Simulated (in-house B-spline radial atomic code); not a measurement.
## LC-wPBE excitations of the moscovium ion Mc³⁺

Method: LC-wPBE. Computed with a B-spline radial code for spherical atoms: linear response of the closed shell [Rn] 5f14 6d10 7s2 with the functional's adiabatic kernel; scalar-relativistic (spin-free one-electron X2C), finite nucleus, no spin-orbit coupling, no double excitations, S, P, D and F terms only; shells from n = 5 respond. Only terms of natural parity with L up to 3 were computed.

The configuration is carried over from the isoelectronic series.

Spin-orbit coupling is strong here, so these LS terms don't match observed levels.

Command:
```bash
python run_td.py task.json out
```
Settings (radii: box in bohr, nucleus in fm):
```
Z                        115
electrons                112
configuration            [Rn] 5f14 6d10 7s2
hamiltonian              x2c
method                   lc_wpbe
box_radius               23.08
rms_radius               6.10357
intervals                71
```

Run time, properties included: 9.3 s on 1 thread of Arm Neoverse N1 (shared host).

The lowest states, in the order of their Tamm-Dancoff energies; the method's threshold (minus the highest occupied level) is 46.86 eV. Labels give the largest channel, * marks a mixed state, and oscillator strengths are full-response dipole values. Semilocal kernels can invert the small singlet-triplet splittings of Rydberg terms. Energies in eV:

```json
{"state": "7s → 7p 3P", "full response": "15.504", "Tamm-Dancoff": "15.629", "oscillator strength": "-"}
{"state": "7s → 7p 1P", "full response": "17.598", "Tamm-Dancoff": "17.775", "oscillator strength": "1.04"}
{"state": "6d → 7p 3P", "full response": "20.489", "Tamm-Dancoff": "20.545", "oscillator strength": "-"}
{"state": "6d → 7p 3F", "full response": "20.584", "Tamm-Dancoff": "20.643", "oscillator strength": "-"}
{"state": "6d → 7p 1F", "full response": "?", "Tamm-Dancoff": "?", "oscillator strength": "-"}
{"state": "6d → 7p 1P", "full response": "22.427", "Tamm-Dancoff": "22.613", "oscillator strength": "1.76"}
{"state": "7s → 8s 3S", "full response": "26.719", "Tamm-Dancoff": "26.722", "oscillator strength": "-"}
{"state": "7s → 8s 1S", "full response": "27.217", "Tamm-Dancoff": "27.244", "oscillator strength": "-"}
{"state": "7s → 7d 3D", "full response": "28.833", "Tamm-Dancoff": "28.838", "oscillator strength": "-"}
{"state": "7s → 7d 1D", "full response": "29.062", "Tamm-Dancoff": "29.065", "oscillator strength": "-"}
{"state": "7s → 6f 3F", "full response": "31.24", "Tamm-Dancoff": "31.27", "oscillator strength": "-"}
{"state": "7s → 8p 3P", "full response": "?", "Tamm-Dancoff": "?", "oscillator strength": "-"}
{"state": "7s → 8p 1P", "full response": "31.68", "Tamm-Dancoff": "31.70", "oscillator strength": "0.000207"}
{"state": "6d → 8s 3D", "full response": "31.76", "Tamm-Dancoff": "31.76", "oscillator strength": "-"}
{"state": "7s → 6f 1F", "full response": "31.83", "Tamm-Dancoff": "31.85", "oscillator strength": "-"}
{"state": "6d → 8s 1D", "full response": "31.94", "Tamm-Dancoff": "31.95", "oscillator strength": "-"}
```

Where does 6d → 7p 1F lie?

At 21.176 eV in full response, 21.183 eV in Tamm-Dancoff.

Where does 7s → 8p 3P lie?

At 31.43 eV in full response, 31.44 eV in Tamm-Dancoff.

How large is the singlet-triplet splitting of 7s → 7p (P terms) in Tamm-Dancoff?

2.15 eV, from the unrounded values.

What polarisabilities and dispersion coefficient does the method give?

Dipole 9.5 bohr³, quadrupole 23.16 bohr⁵, C6 79.77 hartree·bohr⁶ for two such species.
